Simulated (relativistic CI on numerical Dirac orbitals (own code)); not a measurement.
# Hyperfine structure of Ac87+, mass number 227

Method of calculation: Dirac-Coulomb-Breit CI, orbitals from a KLI potential per configuration, a model potential for QED, unscaled Slater integrals (own radial code, finite nucleus).

Configurations in the expansion: 1s2, 1s 2s, 1s 2p, 1s 3s, 1s 3p, 1s 3d, 1s 4s, 1s 4p, 1s 4d, 1s 4f, 1s 5s, 1s 5p, 1s 5d, 1s 5f, 1s 5g, 1s 6s, 1s 6p, 1s 6d, 2s2. Levels of other configurations are missing.

Nuclear spin I = 3/2, μ = 1.1 μN, Q = 1.74 b (tables of Stone and Pyykkö). The electronic factors are computed for point nuclear moments, without core polarisation or the Bohr-Weisskopf and QED corrections.

| Level | E (eV) | A (GHz) | B (GHz) |
| --- | --- | --- | --- |
| 1s 2s 3S_1 | 88981 | 163000 | -0.295 |
| 1s 2p 3P°_1 | 89124 | 147700 | -36.9 |
| 1s 2p 3P°_2 | 92848 | 70770 | 5970 |
| 1s 2p 1P°_1 | 92910 | -68340 | 3000 |
| 1s 3s 3S_1 | 106648 | 146700 | -0.293 |
| 1s 3p 3P°_1 | 106685 | 142300 | -11.7 |
| 1s 3p 3P°_2 | 107795 | 70200 | 1960 |
| 1s 3d 3D_2 | 107804 | 70120 | 393 |

Levels with J = 0, under 50 % of one LS term, or S terms without an open s electron are left out. Small factors come from cancelling terms and can be off by tens of per cent or more.

At this charge energies of transitions that change n are usually good to better than 1 %, and those within a shell (Δn = 0) to a few per cent.

Problem. Give the hyperfine levels of 1s 2s 3S_1 relative to its centre of gravity.

Solution. With K = F(F + 1) − I(I + 1) − J(J + 1), E = AK/2 + B[¾K(K + 1) − I(I + 1)J(J + 1)]/[2I(2I − 1)J(2J − 1)]: F = 1/2: -407500, F = 3/2: -163000, F = 5/2: 244500 GHz.

LS names give the leading component of a level, which can be under half, so a name can repeat, a term be missing and a line seem to break the LS rules.

Time and hardware: a run of the calculation behind this took 2.5 s (wall time) on one thread (processor not recorded).
